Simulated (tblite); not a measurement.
Species: C7H15GaO.
SMILES with atom numbers: `[CH2:1]1[CH2:2][CH2:3][O+:4]([GaH2-:5][CH:6]2[CH2:7][CH2:8]2)[CH2:9]1` (hydrogens: H10, H11 on C1; H12, H13 on C2; H14, H15 on C3; H16, H17 on Ga5; H18 on C6; H19, H20 on C7; H21, H22 on C8; H23, H24 on C9)

Cartesian coordinates in Å at the GFN2-xTB level; atoms count from 1:
```
atom  x, y, z in Å
C1    -2.8357   -0.0918    0.5857
C2    -2.1214   -1.2699   -0.0976
C3    -1.1250   -0.5725   -1.0199
O4    -0.7492    0.5935   -0.3054
Ga5    0.8732    0.5795    1.0674
C6     2.2634   -0.4674    0.0719
C7     2.5842    0.0342   -1.3197
C8     3.5603    0.2545   -0.2189
C9    -1.9487    1.1195    0.2498
H10   -3.8433    0.0498    0.1971
H11   -2.8982   -0.2445    1.6615
H12   -2.8029   -1.9207   -0.6402
H13   -1.5740   -1.8585    0.6403
H14   -0.2228   -1.1525   -1.2190
H15   -1.5966   -0.2767   -1.9672
H16    0.9986    2.1368    1.0639
H17    0.1039   -0.0062    2.3093
H18    2.3856   -1.5457    0.1941
H19    2.8360   -0.6811   -2.0922
H20    2.0429    0.9011   -1.6871
H21    4.4823   -0.3111   -0.2286
H22    3.6722    1.2674    0.1538
H23   -2.4270    1.7698   -0.4939
H24   -1.6695    1.7122    1.1254
```

Method: GFN2-xTB as coded in tblite; computed harmonic values from a numerical Hessian at the method's own geometry, unscaled. Errors from tens to a few hundred cm⁻¹ against measured bands are possible. Modes of hydrogen on gallium can be 10 to 20 % off. One conformer, not necessarily the lowest.

Harmonic wavenumbers (cm⁻¹): 35.2, 36.3, 58.8, 60.3, 69.9, 133.1, 158.3, 178.6, 213.1, 307.7, 390.8, 463.9, 514.5, 591.7, 616.7, 664.4, 719.2, 817.5, 819.1, 821.4, 876.1, 925.7, 940.2, 962.2, 979.2, 981.2, 985.7, 986.7, 1055.3, 1064.9, 1087.3, 1094.9, 1115.3, 1119.5, 1164.0, 1174.3, 1175.9, 1203.4, 1222.1, 1227.1, 1284.2, 1285.2, 1301.1, 1309.6, 1312.1, 1435.6, 1452.5, 1459.9, 1466.9, 1476.3, 1488.7, 1585.9, 1657.0, 2896.2, 2904.4, 2925.3, 2949.1, 2984.6, 2991.9, 3000.8, 3011.1, 3014.0, 3022.6, 3031.9, 3047.8, 3063.2.

A = 2331, B = 711.9, C = 622.6 MHz; mass 184.038 u (most abundant isotopes); point group C1, symmetry number 1.

What is the zero-point energy?

Half the sum of the wavenumbers: 43185 cm⁻¹ = 123.47 kcal/mol.

What is S at 350 K and 1 bar for an ideal gas of classical rigid rotors and harmonic oscillators?

Translation 42.36, rotation 30.60, vibration 47.92: S = 120.9 cal/(mol K).

And Cp and H(350 K) − H(0)?

Cp = 51.39 cal/(mol K), of which vibrations give 43.44 (their classical limit is 66 R = 131.2); H(350 K) − H(0) = 10.67 kcal/mol without the zero-point energy, 7.89 from vibrations.

Which modes carry the vibrational entropy at 350 K?

35.2 cm⁻¹: 5.83; 36.3 cm⁻¹: 5.77; 58.8 cm⁻¹: 4.81; 60.3 cm⁻¹: 4.76; 69.9 cm⁻¹: 4.47; 133.1 cm⁻¹: 3.21 cal/(mol K); the other 60 give 19.06 together.

What must be added to the electronic energy to get the Gibbs energy at 350 K and 1 bar?

ZPE + [H(350 K) − H(0)] − T·S = 123.47 + 10.67 − 42.31 = 91.83 kcal/mol.

How do the functions run with temperature in this model?

```
 T (K)  S (cal/(mol K))  Cp (cal/(mol K))  H − H(0) (kcal/mol)  G − H(0) (kcal/mol)  ln q(vib)
    50             65.1              17.8                 0.63                -2.62       1.47
   100             79.3              23.3                 1.67                -6.26       3.80
298.15            113.2              44.4                 8.18               -25.57      11.09
373.15            124.3              54.4                11.89               -34.48      13.53
   500            142.4              69.6                19.79               -51.40      17.59
   750            174.9              90.6                40.03               -91.16      25.40
  1000            203.0             104.0                64.48              -138.48      32.77
```

q(vib) and H(0) count from the zero-point level.

Blend soft modes into free rotors: weight 1/[1 + (100 cm⁻¹/ν̃)⁴] for the oscillator and the rest for a rotor with moment μB/(μ + B), μ = h/(8π²ν), B = 10⁻⁴⁴ kg m². What vibrational entropy results?

41.15 cal/(mol K) in place of 47.92, which changes −T·S at 350 K by +2.37 kcal/mol.

Hindered rotation and anharmonicity are outside this model. Other conformers, if any are populated, would add a mixing term that is left out. The structure is chiral; the term R ln 2 for an equal mix with its mirror image is left out.

The run took 0.98 s wall on an Arm Neoverse V2 with one thread, shared host with 192 logical CPUs at a one-minute load of 30. This covers the Hessian and the dipole derivatives.
